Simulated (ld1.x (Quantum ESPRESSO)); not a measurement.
A failed generation for U (Z = 92)

Input:

```
&input
   title='U', zed=92., rel=2, dft='PBE', iswitch=3,
   config='[Rn] 5f3 6d2 7s1 7p0', rel_dist='average',
   nld=7, rlderiv=3.20, eminld=-4.0, emaxld=5.0, deld=0.02
 /
 &inputp
   pseudotype=2, tm=.true., lloc=0,
   nlcc=.false.,
   file_pseudopw='U.UPF', file_wfcaegen='ae.wfc', file_wfcncgen='nc.wfc', file_beta='beta', file_chi='chi'
 /
4
6P  2  1   6.00   0.00  2.55  2.55  0.0
6D  3  2   2.00   0.00  2.95  2.95  0.0
5F  4  3   3.00   0.00  1.25  1.25  0.0
7S  1  0   1.00   0.00  1.90  1.90  0.0
 &test
   configts(1)='5f3 6p6 6d2 7s1 7p0'
 /
```

```bash
ld1.x < U.in > U.out
```

End of the output:

```
     s(5D/5D) =  1.000000  <r> =   0.8679  <r2> =    0.8557  r(max) =   0.7813
     s(5D/5D) =  1.000000  <r> =   0.8961  <r2> =    0.9121  r(max) =   0.8112
     s(4F/4F) =  1.000000  <r> =   0.3521  <r2> =    0.1453  r(max) =   0.2839
     s(4F/4F) =  1.000000  <r> =   0.3575  <r2> =    0.1496  r(max) =   0.2874
     s(6P/6P) =  1.000000  <r> =   1.6551  <r2> =    3.0823  r(max) =   1.4780
     s(6P/6P) =  1.000000  <r> =   1.9005  <r2> =    4.0747  r(max) =   1.6748
     s(5F/5F) =  1.000000  <r> =   1.4945  <r2> =    2.8581  r(max) =   1.0547
     s(5F/5F) =  1.000000  <r> =   1.5581  <r2> =    3.1582  r(max) =   1.0679
     s(6D/6D) =  1.000000  <r> =   3.2877  <r2> =   13.1334  r(max) =   2.3767
     s(6D/6D) =  1.000000  <r> =   3.5578  <r2> =   15.4985  r(max) =   2.5300
     s(7S/7S) =  1.000000  <r> =   4.1567  <r2> =   19.6074  r(max) =   3.5456
     s(7P/7P) =  1.000000  <r> =   5.6710  <r2> =   37.1412  r(max) =   4.6099
     s(7P/7P) =  1.000000  <r> =   6.7221  <r2> =   52.1992  r(max) =   5.4233

     ------------------------ End of All-electron run ------------------------

     Computing logarithmic derivative in   3.18828

 %%%%%%%%%%%%%%%%%%%%%%%%%%%%%%%%%%%%%%%%%%%%%%%%%%%%%%%%%%%%%%%%%%%%%%%%%%%%%%
     Error in routine run_pseudo (1):
     Errors in PS-KS equation
 %%%%%%%%%%%%%%%%%%%%%%%%%%%%%%%%%%%%%%%%%%%%%%%%%%%%%%%%%%%%%%%%%%%%%%%%%%%%%%

     stopping ...
```

Why did it fail, and what change makes it run?

The run stopped because the pseudo-atom solver did not find the valence states with the expected number of nodes, which is the usual sign of a ghost state. A run that differs only in the following succeeds: wave 7s (bound): rc 1.90 bohr becomes 7s (bound): rc 2.80 bohr. This is one of several that fit.

Of two timed runs behind this (1 unconverged or failed), the shorter lasted 1.7 s of wall time and the longer 3.7 s, on one thread (processor not recorded). Quantum ESPRESSO was version 7.5.
